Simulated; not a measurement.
The gradient vanishes at this geometry of C2H5NSi, reached from a start meant as C2H5NSi.

```xyz
9

C      0.5145    -0.6384    -0.0323
Si    -1.1389     0.3007    -0.0425
C      1.6326     0.2719     0.1329
N      2.5038     1.0421     0.2678
H     -1.2950     1.0114     1.2404
H     -2.2224    -0.6886    -0.2135
H     -1.1402     1.2577    -1.1648
H      0.6291    -1.1888    -0.9695
H      0.5164    -1.3680     0.7815
```
Charge 0, spin multiplicity 1.

**Question.** Is this stationary point a minimum or a saddle point for frozen-core MP2/def2-TZVP, restricted? Give the evidence from the Hessian.

**Answer.** Minimum. Harmonic wavenumbers (cm⁻¹): 141, 141, 367, 452, 511, 596 (the lowest ones). Another start of this set ends 0.61 eV lower at this level (the intended structure, SMILES C[SiH2]C#N; Cs).
